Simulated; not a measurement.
Reactions of CdClH3OSi (`[SiH3][O][Cd][Cl]`).

Program: an electronic-structure code. Geometries: PBE0-D4/def2-TZVP. ΔE: electronic, gas phase. CBS: MP2 limit from def2 TZ/QZ plus the TZ coupled-cluster correction, frozen cores. This one scheme is used for every species. DFT in def2-TZVPP. def2 core potentials past Kr. For Cd outer-core shells are correlated without core-valence functions, which leaves a few kJ/mol of doubt a bond. Each species was taken in one conformer, which may not be the lowest.

```
                                                                   reaction  CCSD(T)/CBS(def2) (eV)
    `[SiH3][O][Cd][Cl]` + `COC(N)(F)F` → `C[O][Cd][Cl]` + `NC(F)(F)O[SiH3]`                    0.45
 `[SiH3][O][Cd][Cl]` + `OC(F)=C(F)F` → `[OH][Cd][O][SiH3]` + `FC(F)=C(F)Cl`                    1.25
 `[SiH3][O][Cd][Cl]` + `CO[SiH](F)S` → `[SH][Cd][Cl]` + `CO[SiH](F)O[SiH3]`                   -1.52
               `[SiH3][O][Cd][Cl]` + `C#CO` → `C#CO[SiH3]` + `[OH][Cd][Cl]`                    0.15
           `[SiH3][O][Cd][Cl]` + `CC(N)S` → `CC(S)N[SiH3]` + `[OH][Cd][Cl]`                    0.52
`[SiH3][O][Cd][Cl]` + `CO[SiH](C)Cl` → `CO[SiH]([SiH3])Cl` + `C[O][Cd][Cl]`                    2.37
           `[SiH3][O][Cd][Cl]` + `CB(O)S` → `[OH][Cd][Cl]` + `CB(S)O[SiH3]`                       ?
  `[SiH3][O][Cd][Cl]` + `CS[SiH](O)O` → `O[SiH](O)S[SiH3]` + `C[O][Cd][Cl]`                    1.01
       `[SiH3][O][Cd][Cl]` + `O[SiH2]S` → `O[SiH2]S[SiH3]` + `[OH][Cd][Cl]`                       ?
    `[SiH3][O][Cd][Cl]` + `C[SiH2]BCl` → `[SiH3][SiH2]BCl` + `C[O][Cd][Cl]`                       ?
```

Q: Fill in the missing values. (An estimate is asked.)

A: Computed: `[SiH3][O][Cd][Cl]` + `CB(O)S` → `[OH][Cd][Cl]` + `CB(S)O[SiH3]`: +0.21 eV; `[SiH3][O][Cd][Cl]` + `O[SiH2]S` → `O[SiH2]S[SiH3]` + `[OH][Cd][Cl]`: +0.45 eV; `[SiH3][O][Cd][Cl]` + `C[SiH2]BCl` → `[SiH3][SiH2]BCl` + `C[O][Cd][Cl]`: +2.12 eV.

Largest T1 diagnostic: 0.016, for `[OH][Cd][O][SiH3]`.

Wall times of runs on species here (4 to 14 atoms): PBE0-D4/def2-TZVPP single point (25 runs), 0.45 to 8 s each on 2 to 4 threads, plus one NVIDIA H100 GPU for one of the runs; CCSD(T)/def2-TZVPP single point (25 runs), 2.7 s to 9 min each on 2 to 4 threads, plus one NVIDIA H100 GPU for one of the runs. They ran on various AMD EPYC, Arm Neoverse and Intel Xeon processors (where recorded). Some hosts and some GPUs were shared with other jobs. The program was a development build.
